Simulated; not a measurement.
The numbers below are computed, except where a source is named.
Coulomb parameter of the 5f shell of neutral plutonium in the model configuration [Rn] 5f4.5 7s2 7p1.5, as a second difference U = [E(n + 0.5) + E(n - 0.5) - 2 E(n)] / (0.5)^2 with all orbitals relaxed. "Bare": the charge of the atom changes with n. "Screened": the 7p shell takes up the change at fixed total charge, which measures U(5f,5f) + U(7p,7p) - 2 U(5f,7p). Level of theory: scalar-relativistic Kohn-Sham, PBE, spin-unpolarised, spherical densities, point nucleus (a radial shooting solver on a logarithmic mesh with Libxc functionals). Estimate both.

Answer. U(bare) = 10.951 eV, U(screened by 7p) = 5.487 eV, against the Slater integral F0(5f,5f) = 19.357 eV with frozen orbitals. The step up makes a negative ion, whose loosely bound charge lowers the bare value.

Timing: 5 timed runs behind this needed 0.26 to 0.27 s of wall time each (median 0.26 s), on one thread (processor not recorded).
